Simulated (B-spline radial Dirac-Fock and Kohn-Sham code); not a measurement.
## How the binding energies of Bh¹⁰⁰⁺ add up

System: Bh¹⁰⁰⁺, [He] 2s2 2p3 (predicted ground configuration); nuclear rms radius 5.9733 fm (A = 270).

The run's input, task.json:

```json
{"items": [{
  "Z": 107,
  "q": 100,
  "cfg": [[1, 0, 2], [2, 0, 2], [2, 1, 3]],
  "A": 270,
  "rrms": 5.9733,
  "do": ["binding"]
}]}
```

Launch: `python xray_run.py task.json out`

Method: ΔSCF Dirac-Fock with Breit, self-energy and vacuum polarisation, finite nucleus, configuration average. Computed with a radial B-spline solver. Correlation and solid-state effects are left out. Energies are counted from the vacuum level.

All terms are in eV, carry their sign (relaxation lowers the binding energy) and add up to the binding energy; ⟨r⟩ is the mean radius of the orbital in the initial state.

| subshell | −ε (Koopmans) | relaxation | Gaunt | retardation | self-energy | vacuum polarisation | binding energy | ⟨r⟩ (bohr) |
| --- | --- | --- | --- | --- | --- | --- | --- | --- |
| K | 184163.8 | -21.93 | -746.08 | 41.24 | -662.59 | 212.39 | 182986.8 | 0.011 |
| L1 | 46371.8 | -2.28 | -97.94 | 7.66 | -128.60 | 40.91 | 46191.5 | 0.043 |
| L2,3 | 39884.1 | -2.32 | -108.16 | 23.14 | -18.65 | 2.80 | 39780.9 | 0.045 |

For the deepest level, K (1s), the Breit terms make up -0.385 % of the binding energy, QED -0.246 % and orbital relaxation -0.012 %.

Going to the tabulated ground configuration of the next ion removes an electron from L2,3 (2p), computed at 39780.9 eV. NIST lists 36800 ± 500 eV as the ionisation energy of this species (theoretical), -2980.87 eV from the computed value. Where a p, d or f shell is open in either ion the computed value averages over both j values and all terms, while the table refers to the lowest levels; that difference holds spin-orbit splitting (largest in heavy or highly charged ions), term energies where several electrons share open shells, and correlation, and it can reach 10 % or more.
